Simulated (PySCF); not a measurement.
This PySCF input asks for the NMR shieldings of SMILES CCP(CC=C)CCP, C7H16P2; the geometry comes from GFN2-xTB.

```python
import basis_set_exchange as bse
import numpy as np
from pyscf import gto, dft
from pyscf.prop import nmr

atoms = """
C    -1.148326   -3.001925    0.870572
C    -1.596527   -2.112261    0.002722
C    -1.628069   -0.645525    0.246382
P    -0.418730    0.229387   -0.890608
C    -0.578858    1.942927   -0.167735
C    -1.812710    2.669022   -0.687372
C     1.133184   -0.285896    0.012305
C     2.385867    0.206487   -0.695919
P     3.970974   -0.299278    0.134663
H    -1.131912   -4.055820    0.652059
H    -0.787875   -2.711964    1.844712
H    -1.950828   -2.429217   -0.969677
H    -1.387142   -0.411623    1.287347
H    -2.619185   -0.249483    0.007792
H    -0.597975    1.882154    0.925074
H     0.317240    2.496162   -0.462596
H    -1.786770    2.730304   -1.773539
H    -2.723248    2.147973   -0.398039
H    -1.857336    3.680265   -0.285900
H     1.129247   -1.380021    0.044513
H     1.098119    0.086388    1.041905
H     2.418346   -0.175994   -1.720504
H     2.395798    1.298818   -0.761917
H     3.562802    0.044059    1.424561
H     3.602981   -1.630794    0.328334
"""
names = dict.fromkeys(["C", "P", "H"], "pcSseg-1")
basis = {el: gto.basis.parse(bse.get_basis(n, elements=[el], fmt="nwchem")) for el, n in names.items()}
mol = gto.M(atom=atoms, basis=basis, charge=0, verbose=0)
mf = dft.RKS(mol, xc="PBE0")
mf.grids.level = 2
mf.grids.alignment = dft.numint.BLKSIZE   # the property module wants whole blocks of grid points
mf.conv_tol = 1e-9
mf.kernel()

calc = nmr.RKS(mf)   # GIAO
C = mf.mo_coeff
Co = C[:, mf.mo_occ > 0]
resp = mf.gen_response(singlet=True, hermi=2)
def vind(x):   # induced exchange potential for any number of trial vectors
    d = np.einsum("pi,xij,qj->xpq", C, 2 * x.reshape(-1, C.shape[1], Co.shape[1]), Co, optimize=True)
    return np.einsum("xpq,pi,qj->xij", resp(d - d.transpose(0, 2, 1)), C, Co, optimize=True).ravel()
mo1, _ = nmr.rhf.solve_mo1(calc, with_cphf=vind)
sigma = calc.kernel(mo1)
for i, s in enumerate(sigma):   # ppm
    w = np.linalg.eigvalsh((s + s.T) / 2)
    print("%2d %-2s iso %8.1f  s11 %8.1f  s22 %8.1f  s33 %8.1f" % (i, mol.atom_pure_symbol(i), w.mean(), *w))
```

Question: What are the results?

Answer: 
```
 0 C  iso     64.0  s11    -49.2  s22     84.2  s33    156.8
 1 C  iso     43.0  s11    -76.6  s22     46.0  s33    159.6
 2 C  iso    143.9  s11    118.5  s22    152.6  s33    160.5
 3 P  iso    367.1  s11    350.3  s22    373.7  s33    377.4
 4 C  iso    157.7  s11    138.2  s22    161.6  s33    173.4
 5 C  iso    174.3  s11    162.0  s22    172.9  s33    187.9
 6 C  iso    143.7  s11    115.1  s22    144.1  s33    172.0
 7 C  iso    170.0  s11    158.3  s22    168.0  s33    183.7
 8 P  iso    458.8  s11    385.5  s22    404.2  s33    586.8
 9 H  iso     26.4  s11     23.0  s22     25.6  s33     30.5
10 H  iso     26.4  s11     22.1  s22     25.9  s33     31.1
11 H  iso     25.6  s11     22.8  s22     25.4  s33     28.6
12 H  iso     30.0  s11     26.8  s22     29.3  s33     33.8
13 H  iso     28.9  s11     23.7  s22     29.1  s33     33.9
14 H  iso     30.6  s11     26.5  s22     30.6  s33     34.7
15 H  iso     30.0  s11     23.9  s22     31.3  s33     34.8
16 H  iso     30.6  s11     25.9  s22     28.7  s33     37.2
17 H  iso     30.7  s11     25.1  s22     30.6  s33     36.2
18 H  iso     30.2  s11     25.0  s22     27.3  s33     38.5
19 H  iso     29.7  s11     23.7  s22     31.7  s33     33.8
20 H  iso     30.7  s11     26.9  s22     31.8  s33     33.4
21 H  iso     30.5  s11     24.6  s22     30.5  s33     36.3
22 H  iso     30.5  s11     23.9  s22     32.2  s33     35.4
23 H  iso     29.1  s11     24.6  s22     28.5  s33     34.2
24 H  iso     29.1  s11     24.6  s22     28.4  s33     34.2
```

These numbers come from an equivalent density-fitted implementation of the same equations, which agrees with the script to about 0.01 ppm for H and up to a few tenths of a ppm for heavy atoms, so last digits may differ.

Size and cost of the density-fitted run: 247 basis functions, 71 s wall time on 1 thread of an Arm Neoverse V1, shared host.
